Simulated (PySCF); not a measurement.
Structure with atom numbers: `[CH3:1][CH2:2][O:3][B:4]([O:5][CH2:6][CH3:7])[O:8][CH2:9][CH3:10]` (H(Xn): hydrogen on atom n).

Computational details: shieldings: GIAO PBE/pcSseg-1, geometry from PBE0-D3(BJ)/def2-SVP, in PySCF 2.14.0 with density-fitted response routines (relativity neglected, averaged over atoms made equivalent by symmetry, fast rotation or ring inversion, no solvent, one computed conformer).

δ = σ(ref) − σ, references computed at the same level: ¹³C, ¹H against TMS; ¹⁷O against H2O; ¹¹B vs BF3·OEt2.

```csv
atoms,nucleus,count,δ (ppm)
C2/C6/C9,¹³C,3,62.6
B4,¹¹B,1,14.2
C1/C7/C10,¹³C,3,?
H(C1)/H(C7)/H(C10),¹H,9,1.15
H(C2)/H(C6)/H(C9),¹H,6,?
O3/O5/O8,¹⁷O,3,111.1
```

Problem. Complete the table.

Solution. 
- C1/C7/C10: 19.1 ppm, methyl carbon; aliphatic region, no heteroatom directly attached
- H(C2)/H(C6)/H(C9): 3.97 ppm, hydrogen on an sp3 CH2 bonded to O; its carbon carries O, hence the downfield position

Shifts are as computed. Against solution values, carbons near 30 ppm lie about +2 ppm off and those near 130 ppm about +2 ppm. Of 1211 compounds with measured shifts, 218 miss one by over three times the rms of a fit or turn the order of signals round; such compounds aren't used in these exercises. Experimental scales use liquid or dissolved standards, which lie at an offset from isolated H2O (liquid H2O: subtract about 36 ppm).

The PBE/pcSseg-1 NMR shielding run behind this (25 atoms in its input) took 58 s (wall time) on one thread of AMD EPYC 9R45, with a peak memory of 1 GiB. The host was shared, so the time is rough.
